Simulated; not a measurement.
Exchange energies: the exact (Fock) value of the Kohn-Sham orbitals and density-functional approximations, in hartree. Species: Os3+ [Xe] 4f14 5d5; Am2+ [Rn] 5f7. Calculated with a radial shooting solver on a logarithmic mesh with Libxc functionals: non-relativistic Kohn-Sham, r2SCAN, spin-polarised, spherical densities, point nucleus; meta-GGA in the generalised Kohn-Sham scheme. Every spin shell is full or empty, so the densities are truly spherical. Functionals are evaluated on that one density, not self-consistently.

| functional | Os3+ | Am2+ |
|---|---|---|
| exact | -316.290 | -454.643 |
| LDA | -304.10 | -438.59 |
| B88 | -316.67 | -454.86 |
| RPBE | -315.76 | -453.55 |
| PW91 | -316.59 | -454.77 |
| PW86 | -315.30 | -452.57 |
| AM05 | -304.78 | -439.36 |
| SOGGA | -310.61 | -446.95 |
| TPSS | -315.15 | -452.48 |
| revTPSS | -313.59 | -450.57 |
| MS2 | -314.35 | -451.55 |
| Tao-Mo | -313.81 | -450.85 |
| MVS | -316.70 | -454.86 |

Of two timed runs behind this, the shorter needed 0.36 s of wall time and the longer 0.4 s, on one thread (processor not recorded).
